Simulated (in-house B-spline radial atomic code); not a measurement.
Configurations of Rf6+, with energies counted from [Rn] (5f5/2)6 (5f7/2)6. All numbers are computed (Dirac-Hartree-Fock, average of each configuration as written; Fermi nucleus of rms radius 5.95324 fm) with an all-electron radial atomic-structure program (B-spline basis), not measured. Energies include first-order Breit, QED and recoil terms.

Occupations are held fixed; configurations that lie above the ionisation limit could autoionise.

```csv
configuration,E - E(ref) (eV),highest orbital,its <r> (bohr)
[Rn] (5f5/2)4 (5f7/2)7 (7d3/2)1,70.321,7d3/2,3.465
[Rn] (5f5/2)5 (5f7/2)6 (10p1/2)1,89.792,10p1/2,9.115
[Xe] 4f14 5d10 (5f5/2)6 (5f7/2)6 6s2 (6p1/2)2 (6p3/2)3 (10g7/2)1,98.842,10g7/2,19.27
[Xe] 4f14 5d10 (5f5/2)5 (5f7/2)7 6s2 (6p1/2)1 (6p3/2)4 (10d3/2)1,121.84,10d3/2,10.96
[Xe] 4f14 (5d3/2)3 (5d5/2)6 (5f5/2)6 (5f7/2)6 6s2 6p6 (6f5/2)1,242.66,6f5/2,2.79
[Xe] (4f5/2)5 (4f7/2)8 5d10 (5f5/2)6 (5f7/2)6 6s2 6p6 (7g7/2)1,793.5,7g7/2,8.573
```

(1) Order these further configurations by energy, lowest first.
A. [Xe] 4f14 (5d3/2)3 (5d5/2)6 (5f5/2)6 (5f7/2)6 6s2 6p6 (10p3/2)1
B. [Xe] 4f14 (5d3/2)3 (5d5/2)6 (5f5/2)6 (5f7/2)6 6s2 6p6 (7g7/2)1
C. [Rn] (5f5/2)4 (5f7/2)8
D. [Xe] 4f14 5d10 (5f5/2)4 (5f7/2)8 6s2 (6p1/2)2 (6p3/2)3 8s1
E. [Rn] (5f5/2)5 (5f7/2)7

(2) How far above the reference does [Xe] 4f14 (5d3/2)4 (5d5/2)5 (5f5/2)4 (5f7/2)8 6s2 6p6 (9p1/2)1 lie?

## Answers

(1) E (3.353 eV), C (5.9212 eV), D (75.601 eV), A (267.67 eV), B (268.32 eV).

(2) 248.02 eV; its least bound orbital is 9p1/2 with <r> = 6.503 bohr.

Cost: 13 timed runs behind this needed 0.93 to 1.4 s of wall time each (median 1.2 s), on one thread (processor not recorded).
